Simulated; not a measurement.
Consider the ligand exchange at the Si–O bond: `O[Si](F)(Cl)O[SiH3]` + `N=C(O)F` → `O/C(F)=N/[SiH3]` + `O[Si](O)(F)Cl`.

Isolated molecules relaxed with PBE0-D4/def2-TZVP; ΔE leaves out vibrations. CCSD(T)/CBS is the MP2 limit (def2-TZVPP, def2-QZVPP) plus CCSD(T) − MP2 in def2-TZVPP, frozen cores. This one scheme is used for every species. Each species was taken in one conformer, which may not be the lowest.

`O[Si](F)(Cl)O[SiH3]`:

```xyz
10

O     2.207   -1.208   -0.229
Si    1.284    0.115   -0.174
F     1.572    1.044   -1.422
Cl    1.799    1.143    1.488
O    -0.279   -0.247   -0.181
Si   -1.809    0.175    0.255
H     2.000   -1.887   -0.873
H    -2.675   -1.005    0.028
H    -1.830    0.560    1.687
H    -2.269    1.312   -0.580
```

`N=C(O)F`:

Z-matrix (Å, degrees):
```
C
O 1 1.323
F 1 1.325 2 108.5
N 1 1.249 2 125.5 3 -180.0
H 2 0.965 1 106.6 3 180.0
H 4 1.013 1 112.0 2 -180.0
```

`O/C(F)=N/[SiH3]`:

Z-matrix (Å, degrees):
```
Si
N 1 1.727
H 1 1.484 2 107.8
H 1 1.487 2 113.6 3 -121.2
H 1 1.484 2 107.8 3 117.7
C 2 1.240 1 130.8 3 121.3
F 6 1.329 2 126.0 1 -0.0
O 6 1.325 2 126.6 1 180.0
H 8 0.965 6 106.5 2 0.0
```

`O[Si](O)(F)Cl`:

```xyz
7

O     1.054    0.526   -0.677
Si   -0.274   -0.154   -0.047
O    -0.110   -0.229    1.555
F    -1.543    0.699   -0.460
Cl   -0.610   -2.026   -0.741
H     1.076    0.728   -1.614
H     0.406    0.455    1.985
```

| species | CCSD(T)/CBS(def2) energy (Eh) |
| --- | --- |
| `O[Si](F)(Cl)O[SiH3]` | -1290.76029 |
| `N=C(O)F` | -268.91127 |
| `O/C(F)=N/[SiH3]` | -559.20990 |
| `O[Si](O)(F)Cl` | -1000.44093 |

Question: Work out ΔE.

Answer: ΔE = (-559.20990) + (-1000.44093) − (-1290.76029) − (-268.91127) = 0.02073 Eh = +54.4 kJ/mol.

Largest T1 diagnostic among the species: 0.013.

In def2-TZVPP, CCSD(T) changes the Hartree–Fock value by −9.1 kJ/mol (the triples alone add −2.2 kJ/mol) and MP2 changes it by −12.1 kJ/mol. From PBE to PBE0 (25 % exact exchange), in def2-TZVPP and without D4, ΔE moves by +4.2 kJ/mol. The D4 term adds +3.0 kJ/mol with B3LYP and +1.9 kJ/mol with PBE0; it sums over pairs of atoms, weighted by their polarisabilities, and B3LYP, whose exchange is more repulsive, gets the larger term.

B3LYP here is the variant with VWN-RPA as its local correlation; programs differ in this.

Wall times of runs on species here (6 to 10 atoms): PBE0-D4/def2-TZVPP single point (4 runs), 1.2 to 3.2 s each on 2 threads, plus one NVIDIA H100 GPU for one of the runs; CCSD(T)/def2-TZVPP single point (4 runs), 3.1 s to 2.1 min each on 2 threads, plus one NVIDIA H100 GPU for 2 of the runs; CCSD(T)/def2-QZVPP single point, 14 s on one NVIDIA H100 GPU, with 2 threads; PBE0-D4/def2-TZVP vibrational analysis (2 runs), 36 s to 2.1 min each on 2 threads. They ran on various AMD EPYC and Arm Neoverse processors. The hosts and some GPUs were shared, and the program was a development build.
